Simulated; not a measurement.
Values are calculated unless marked as measured or tabulated.
Q: Coherent X-ray form factor from a spherical all-electron density. Code: a radial shooting solver on a logarithmic mesh with Libxc functionals. Model: scalar-relativistic Kohn-Sham, BLYP, spin-polarised, spherical densities, finite nucleus; Fermi nuclear charge, rms radius of each element as measured or else 0.836 A^(1/3) + 0.57 fm.

sin(theta)/lambda (1/angstrom)  f0 (electrons)
0.05                                    82.994
0.1                                     80.265
0.15                                    76.488
0.2                                     72.341
0.25                                    68.266
0.3                                     64.443
0.4                                     57.617
0.5                                     51.707
0.6                                     46.600
0.8                                     38.483
1                                       32.336
1.25                                    26.274
1.5                                     21.628
2                                       16.060

The species is in the configuration that NIST lists as its ground one. Which atom or ion scatters so?

A: The radon ion Rn2+, [Hg] 6p4. Extrapolating in s^2 from the first two rows gives f0(0) = 83.9, near the electron count 84; among species with that count, the fall with angle is slower the higher Z, and the table is that of Z = 86; from so few rows the species is fixed only to a neighbour or two.

The calculation behind this needed 0.29 s on one thread (processor not recorded).
